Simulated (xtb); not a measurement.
xtb input (GFN2-xTB):

```bash
xtb mol.xyz --gfn 2 --sp --chrg 1 --uhf 1
```
mol.xyz:
```
2

Li    -0.00000000    -0.00000000    -1.71462722
Cl     0.00000000     0.00000000     0.30258127
```

Output:

```
-----------------------------------------------------------
     |                   =====================                   |
     |                           x T B                           |
     |                   =====================                   |
     |                         S. Grimme                         |
     |          Mulliken Center for Theoretical Chemistry        |
     |                    University of Bonn                     |
      -----------------------------------------------------------

   xtb is free software: you can redistribute it and/or modify it under
   the terms of the GNU Lesser General Public License as published by
   the Free Software Foundation, either version 3 of the License, or
   (at your option) any later version.

   xtb is distributed in the hope that it will be useful,
   but WITHOUT ANY WARRANTY; without even the implied warranty of
   MERCHANTABILITY or FITNESS FOR A PARTICULAR PURPOSE.  See the
   GNU Lesser General Public License for more details.

   Cite this work as:
   * C. Bannwarth, E. Caldeweyher, S. Ehlert, A. Hansen, P. Pracht,
     J. Seibert, S. Spicher, S. Grimme, WIREs Comput. Mol. Sci., 2020, 11,
     e01493. DOI: 10.1002/wcms.1493

   for GFN2-xTB:
   * C. Bannwarth, S. Ehlert and S. Grimme., J. Chem. Theory Comput., 2019,
     15, 1652-1671. DOI: 10.1021/acs.jctc.8b01176
   for GFN1-xTB:
   * S. Grimme, C. Bannwarth, P. Shushkov, J. Chem. Theory Comput., 2017,
     13, 1989-2009. DOI: 10.1021/acs.jctc.7b00118
   for GFN0-xTB:
   * P. Pracht, E. Caldeweyher, S. Ehlert, S. Grimme, ChemRxiv, 2019, preprint.
     DOI: 10.26434/chemrxiv.8326202.v1
   for GFN-FF:
   * S. Spicher and S. Grimme, Angew. Chem. Int. Ed., 2020, 59, 15665-15673.
     DOI: 10.1002/anie.202004239

   for ALPB and GBSA implicit solvation:
   * S. Ehlert, M. Stahn, S. Spicher, S. Grimme, J. Chem. Theory Comput.,
     2021, 17, 4250-4261. DOI: 10.1021/acs.jctc.1c00471

   for ddCOSMO and CPCM-X implicit solvation:
   * M. Stahn, S. Ehlert, S. Grimme, J. Phys. Chem. A,
     2023, XX, XXXX-XXXX. DOI: 10.1021/acs.jpca.3c04382

   for DFT-D4:
   * E. Caldeweyher, C. Bannwarth and S. Grimme, J. Chem. Phys., 2017,
     147, 034112. DOI: 10.1063/1.4993215
   * E. Caldeweyher, S. Ehlert, A. Hansen, H. Neugebauer, S. Spicher,
     C. Bannwarth and S. Grimme, J. Chem. Phys., 2019, 150, 154122.
     DOI: 10.1063/1.5090222
   * E. Caldeweyher, J.-M. Mewes, S. Ehlert and S. Grimme, Phys. Chem. Chem. Phys.
     2020, 22, 8499-8512. DOI: 10.1039/D0CP00502A

   for sTDA-xTB:
   * S. Grimme and C. Bannwarth, J. Chem. Phys., 2016, 145, 054103.
     DOI: 10.1063/1.4959605

   in the mass-spec context:
   * V. Asgeirsson, C. Bauer and S. Grimme, Chem. Sci., 2017, 8, 4879.
     DOI: 10.1039/c7sc00601b
   * J. Koopman and S. Grimme, ACS Omega 2019, 4, 12, 15120-15133.
     DOI: 10.1021/acsomega.9b02011

   for metadynamics refer to:
   * S. Grimme, J. Chem. Theory Comput., 2019, 155, 2847-2862
     DOI: 10.1021/acs.jctc.9b00143

   for SPH calculations refer to:
   * S. Spicher and S. Grimme, J. Chem. Theory Comput., 2021, 17, 1701-1714
     DOI: 10.1021/acs.jctc.0c01306

   for ONIOM refer to:
   * C. Plett, A. Katbashev, S. Ehlert, S. Grimme, M. Bursch,
     Phys. Chem. Chem. Phys., 2023, 25, 17860-17868. DOI: 10.1039/D3CP02178E

   for DIPRO refer to:
   * J. Kohn, N. Gildemeister, S. Grimme, D. Fazzi, A. Hansen,
     J. Chem. Phys., 2023, just accepted.

   for PTB refer to:
   * S. Grimme, M. Mueller, A. Hansen, J. Chem. Phys., 2023, 158, 124111.
     DOI: 10.1063/5.0137838

   with help from (in alphabetical order)
   P. Atkinson, C. Bannwarth, F. Bohle, G. Brandenburg, E. Caldeweyher
   M. Checinski, S. Dohm, S. Ehlert, S. Ehrlich, I. Gerasimov, C. Hölzer
   A. Katbashev, J. Kohn, J. Koopman, C. Lavigne, S. Lehtola, F. März, M. Müller,
   F. Musil, H. Neugebauer, J. Pisarek, C. Plett, P. Pracht, F. Pultar,
   J. Seibert, P. Shushkov, S. Spicher, M. Stahn, M. Steiner, T. Strunk,
   J. Stückrath, T. Rose, and J. Unsleber

   ID    Z sym.   atoms
    1    3 Li     1
    2   17 Cl     2

           -------------------------------------------------
          |                Calculation Setup                |
           -------------------------------------------------

           -------------------------------------------------
          |                 G F N 2 - x T B                 |
           -------------------------------------------------

        Reference                      10.1021/acs.jctc.8b01176
      * Hamiltonian:
        H0-scaling (s, p, d)           1.850000    2.230000    2.230000
        zeta-weighting                 0.500000
      * Dispersion:
        s8                             2.700000
        a1                             0.520000
        a2                             5.000000
        s9                             5.000000
      * Repulsion:
        kExp                           1.500000    1.000000
        rExp                           1.000000
      * Coulomb:
        alpha                          2.000000
        third order                    shell-resolved
        anisotropic                    true
        a3                             3.000000
        a5                             4.000000
        cn-shift                       1.200000
        cn-exp                         4.000000
        max-rad                        5.000000

          ...................................................
          :                      SETUP                      :
          :.................................................:
          :  # basis functions                  14          :
          :  # atomic orbitals                  13          :
          :  # shells                            5          :
          :  # electrons                         7          :
          :  max. iterations                   250          :
          :  Hamiltonian                  GFN2-xTB          :
          :  restarted?                      false          :
          :  GBSA solvation                  false          :
          :  PC potential                    false          :
          :  electronic temp.          300.0000000     K    :
          :  accuracy                    1.0000000          :
          :  -> integral cutoff          0.2500000E+02      :
          :  -> integral neglect         0.1000000E-07      :
          :  -> SCF convergence          0.1000000E-05 Eh   :
          :  -> wf. convergence          0.1000000E-03 e    :
          :  Broyden damping             0.4000000          :
          :  net charge                          1          :
          :  unpaired electrons                  1          :
          ...................................................

 iter      E             dE          RMSdq      gap      omega  full diag
   1     -4.3475300 -0.434753E+01  0.701E+00    4.49       0.0  T
   2     -4.3503280 -0.279793E-02  0.393E+00    5.40       1.0  T
   3     -4.3506628 -0.334890E-03  0.154E+00    6.13       1.0  T
   4     -4.3507285 -0.656574E-04  0.651E-01    6.04       1.0  T
   5     -4.3507570 -0.284649E-04  0.178E-01    5.96       1.0  T
   6     -4.3507634 -0.643529E-05  0.190E-01    5.92       1.0  T
   7     -4.3507664 -0.301409E-05  0.165E-02    5.95       4.3  T
   8     -4.3507664 -0.451104E-08  0.333E-03    5.95      21.3  T
   9     -4.3507664 -0.758408E-09  0.855E-04    5.95      82.7  T
  10     -4.3507664 -0.590639E-11  0.306E-04    5.95     231.0  T

   *** convergence criteria satisfied after 10 iterations ***

         #    Occupation            Energy/Eh            Energy/eV
      -------------------------------------------------------------
         1        2.0000           -1.2798767             -34.8272
         2        1.9243           -0.7013259             -19.0840
         3        1.5378           -0.6990922             -19.0233
         4        1.5378           -0.6990922             -19.0233 (HOMO)
         5                         -0.4806144             -13.0782 (LUMO)
         6                         -0.2996947              -8.1551
         7                         -0.2996947              -8.1551
         8                         -0.2426537              -6.6029
         9                         -0.2426413              -6.6026
       ...                                ...                  ...
        13                          0.0464700               1.2645
      -------------------------------------------------------------
                  HL-Gap            0.2184778 Eh            5.9451 eV
             Fermi-level           -0.6444008 Eh          -17.5350 eV

 SCC (total)                   0 d,  0 h,  0 min,  0.003 sec
 SCC setup                      ...        0 min,  0.000 sec (  4.137%)
 Dispersion                     ...        0 min,  0.000 sec (  1.426%)
 classical contributions        ...        0 min,  0.000 sec (  0.718%)
 integral evaluation            ...        0 min,  0.000 sec ( 14.220%)
 iterations                     ...        0 min,  0.002 sec ( 57.538%)
 molecular gradient             ...        0 min,  0.001 sec ( 15.234%)
 printout                       ...        0 min,  0.000 sec (  6.068%)

         :::::::::::::::::::::::::::::::::::::::::::::::::::::
         ::                     SUMMARY                     ::
         :::::::::::::::::::::::::::::::::::::::::::::::::::::
         :: total energy              -4.341432489541 Eh    ::
         :: gradient norm              0.029424645095 Eh/a0 ::
         :: HOMO-LUMO gap              5.945084493035 eV    ::
         ::.................................................::
         :: SCC energy                -4.350766418108 Eh    ::
         :: -> isotropic ES            0.149109944304 Eh    ::
         :: -> anisotropic ES         -0.002956102582 Eh    ::
         :: -> anisotropic XC         -0.000742510506 Eh    ::
         :: -> dispersion             -0.000265029788 Eh    ::
         :: repulsion energy           0.009333928568 Eh    ::
         :: add. restraining           0.000000000000 Eh    ::
         :: total charge               1.000000000000 e     ::
         :::::::::::::::::::::::::::::::::::::::::::::::::::::

           -------------------------------------------------
          |                Property Printout                |
           -------------------------------------------------

    * Orbital Energies and Occupations

         #    Occupation            Energy/Eh            Energy/eV
      -------------------------------------------------------------
         1        2.0000           -1.2798767             -34.8272
         2        1.9243           -0.7013259             -19.0840
         3        1.5378           -0.6990922             -19.0233
         4        1.5378           -0.6990922             -19.0233 (HOMO)
         5                         -0.4806144             -13.0782 (LUMO)
         6                         -0.2996947              -8.1551
         7                         -0.2996947              -8.1551
         8                         -0.2426537              -6.6029
         9                         -0.2426413              -6.6026
        10                         -0.2426413              -6.6026
        11                         -0.2415143              -6.5719
        12                         -0.2415143              -6.5719
        13                          0.0464700               1.2645
      -------------------------------------------------------------
                  HL-Gap            0.2184778 Eh            5.9451 eV
             Fermi-level           -0.6444008 Eh          -17.5350 eV

     #   Z          covCN         q      C6AA      α(0)
     1   3 Li       0.694     0.799    44.740    22.409
     2  17 Cl       0.694     0.201    93.011    14.750

 Mol. C6AA /au·bohr⁶  :        228.172922
Note: The following floating-point exceptions are signalling: IEEE_UNDERFLOW_FLAG IEEE_DENORMAL
normal termination of xtb
 Mol. C8AA /au·bohr⁸  :      12341.261615
 Mol. α(0) /au        :         37.158956

Wiberg/Mayer (AO) data.
largest (>0.10) Wiberg bond orders for each atom

 ---------------------------------------------------------------------------
     #   Z sym  total        # sym  WBO       # sym  WBO       # sym  WBO
 ---------------------------------------------------------------------------
     1   3 Li   0.356 --     2 Cl   0.356
     2  17 Cl   0.356 --     1 Li   0.356
 ---------------------------------------------------------------------------

Topologies differ in total number of bonds
Writing topology from bond orders to xtbtopo.mol

molecular dipole:
                 x           y           z       tot (Debye)
 q only:        0.000       0.000      -2.475
   full:        0.000       0.000      -2.601       6.612
molecular quadrupole (traceless):
                xx          xy          yy          xz          yz          zz
 q only:       -4.229       0.000      -4.229       0.000       0.000       8.458
  q+dip:       -5.294       0.000      -5.294      -0.000       0.000      10.587
   full:       -4.874      -0.000      -4.874      -0.000       0.000       9.748

           -------------------------------------------------
          | TOTAL ENERGY               -4.341432489541 Eh   |
          | GRADIENT NORM               0.029424645095 Eh/α |
          | HOMO-LUMO GAP               5.945084493035 eV   |
           -------------------------------------------------

------------------------------------------------------------------------
------------------------------------------------------------------------
 total:
 SCF:
```
